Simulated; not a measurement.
Values are calculated unless marked as measured or tabulated.
The samarium ion Sm4+, 58 electrons, occupied as [Xe] 4f4. Code: a radial shooting solver on a logarithmic mesh with Libxc functionals. Model: scalar-relativistic Kohn-Sham, PBEsol, spin-polarised, spherical densities, point nucleus; open shells are filled with parallel spins first (spin-orbit coupling, left out, can overturn this in heavy ions).

Normalised radial functions P(r) = r R(r), r in bohr:

r            4d up  5s down    5p up
0.0008095   0.0000   0.0352   0.0007
0.0009274   0.0000   0.0394   0.0008
0.001071    0.0000   0.0443   0.0011
0.001227    0.0000   0.0495   0.0013
0.001406    0.0000   0.0552   0.0017
0.001611    0.0000   0.0614   0.0021
0.00186     0.0000   0.0686   0.0027
0.002131    0.0001   0.0760   0.0035
0.002442    0.0001   0.0840   0.0044
0.002797    0.0001   0.0925   0.0055
0.00323     0.0002   0.1019   0.0071
0.003701    0.0003   0.1112   0.0089
0.00424     0.0004   0.1207   0.0112
0.004897    0.0006   0.1307   0.0143
0.00561     0.0009   0.1398   0.0179
0.006428    0.0013   0.1481   0.0224
0.007364    0.0018   0.1553   0.0280
0.008505    0.0027   0.1608   0.0353
0.009744    0.0039   0.1634   0.0438
0.01116     0.0056   0.1624   0.0540
0.01279     0.0081   0.1571   0.0661
0.01477     0.0118   0.1456   0.0813
0.01692     0.0168   0.1280   0.0980
0.01939     0.0237   0.1032   0.1169
0.02221     0.0334   0.0705   0.1377
0.02565     0.0476   0.0273   0.1612
0.02939     0.0659  -0.0208   0.1836
0.03367     0.0903  -0.0742   0.2047
0.03889     0.1245  -0.1328   0.2232
0.04455     0.1665  -0.1854   0.2339
0.05104     0.2193  -0.2288   0.2346
0.05848     0.2838  -0.2559   0.2215
0.06753     0.3650  -0.2584   0.1888
0.07737     0.4520  -0.2290   0.1376
0.08864     0.5448  -0.1652   0.0663
0.1016      0.6364  -0.0686  -0.0220
0.1173      0.7202   0.0600  -0.1261
0.1344      0.7719   0.1890  -0.2216
0.154       0.7802   0.3014  -0.2983
0.1778      0.7233   0.3723  -0.3389
0.2037      0.5936   0.3681  -0.3221
0.2334      0.3843   0.2809  -0.2428
0.2674      0.1017   0.1150  -0.1038
0.3088     -0.2546  -0.1165   0.0882
0.3538     -0.6087  -0.3381   0.2773
0.4053     -0.9357  -0.5036   0.4307
0.4643     -1.1907  -0.5600   0.5064
0.5363     -1.3434  -0.4669   0.4689
0.6144     -1.3611  -0.2396   0.3156
0.7039     -1.2644   0.0815   0.0685
0.8064     -1.0820   0.4309  -0.2300
0.9314     -0.8400   0.7536  -0.5421
1.067      -0.6075   0.9555  -0.7793
1.222      -0.4028   1.0291  -0.9226
1.412      -0.2354   0.9711  -0.9550
1.617      -0.1275   0.8196  -0.8818
1.853      -0.0616   0.6209  -0.7356
2.123      -0.0261   0.4208  -0.5546
2.452      -0.0090   0.2452  -0.3668
2.809      -0.0028   0.1294  -0.2216
3.218      -0.0007   0.0594  -0.1186
3.687      -0.0001   0.0233  -0.0552
4.258      0.0000   0.0071  -0.0207
4.879      0.0000   0.0019  -0.0068

4d up: eigenvalue -182.16 eV, 1 radial node at r = 0.279 bohr, <r> = 0.663 bohr, 90 % of the charge inside 0.994 bohr. 5s down: eigenvalue -86.127 eV, 4 radial nodes at r = 0.0278, 0.110, 0.288, 0.682 bohr, <r> = 1.35 bohr, 90 % of the charge inside 1.93 bohr. 5p up: eigenvalue -65.547 eV, 3 radial nodes at r = 0.0984, 0.290, 0.727 bohr, <r> = 1.51 bohr, 90 % of the charge inside 2.18 bohr.

Run time: the run behind this needed 0.2 s on one thread (processor not recorded).
